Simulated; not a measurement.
Gas-phase electronic energies from the program, PBE0-D4/def2-TZVP geometries. CCSD(T)/CBS adds triple-zeta CCSD(T) − MP2 to the extrapolated MP2 energy (def2 sets, frozen cores). This one scheme is used for every species. Functionals use def2-TZVPP. B3LYP here is the variant with VWN-RPA as its local correlation; programs differ in this. Scalar relativity is left out up to krypton. One conformer a species, not always the lowest.

`OBO` + `C[O][Zn][F]` → `OB(O)[O][Zn][F]` + CH₄  (formal exchange of groups at a B–H bond)

| level | ΔE (kJ/mol) | difference from CCSD(T)/CBS |
| --- | --- | --- |
| PBE-D4 | -221.0 | 15.9 |
| r2SCAN-D4 | -237.5 | -0.6 |
| PBE0-D4 | -231.1 | 5.8 |
| B3LYP-D4 | -228.1 | 8.8 |
| ωB97X-V | -229.4 | 7.5 |
| ωB97M-V | -235.3 | 1.6 |
| B2PLYP | -231.4 | 5.5 |
| PBE | -218.7 | 18.2 |
| r2SCAN | -236.9 | 0.0 |
| PBE0 | -229.1 | 7.8 |
| B3LYP | -224.4 | 12.5 |
| HF/def2-TZVPP | -240.4 | -3.5 |
| MP2/def2-TZVPP | -241.5 | -4.6 |
| SCS-MP2/def2-TZVPP | -236.0 | 0.9 |
| CCSD/def2-TZVPP | -239.2 | -2.3 |
| CCSD(T)/def2-TZVPP | -238.7 | -1.8 |
| HF/def2-QZVPP | -239.7 | -2.8 |
| MP2/def2-QZVPP | -240.2 | -3.3 |
| SCS-MP2/def2-QZVPP | -235.1 | 1.8 |
| HF/CBS(def2) | -239.6 | -2.7 |
| MP2/CBS(def2) | -239.7 | -2.8 |
| CCSD/CBS(def2) | -237.4 | -0.5 |
| CCSD(T)/CBS | -236.9 | 0 |

Largest T1 diagnostic among the species: 0.017.

From PBE to PBE0 (25 % exact exchange), in def2-TZVPP and without D4, ΔE moves by −10.4 kJ/mol. The D4 term adds −3.6 kJ/mol with B3LYP and −2.0 kJ/mol with PBE0; it sums over pairs of atoms, weighted by their polarisabilities, and B3LYP, whose exchange is more repulsive, gets the larger term.

Wall-clock times of runs on species here (5 to 8 atoms): PBE-D4/def2-TZVPP single point (4 runs), 0.3 to 8 s each; r2SCAN-D4/def2-TZVPP single point (4 runs), 0.6 to 43 s each; wB97M-V/def2-TZVPP single point (4 runs), 0.9 to 32 s each; PBE0-D4/def2-TZVP vibrational analysis (2 runs), 1.7 s to 2.6 min each. They ran on 2 to 4 threads of AMD EPYC 7R13 or Arm Neoverse V2 (where recorded). Some hosts were shared with other jobs. The program was a development build.
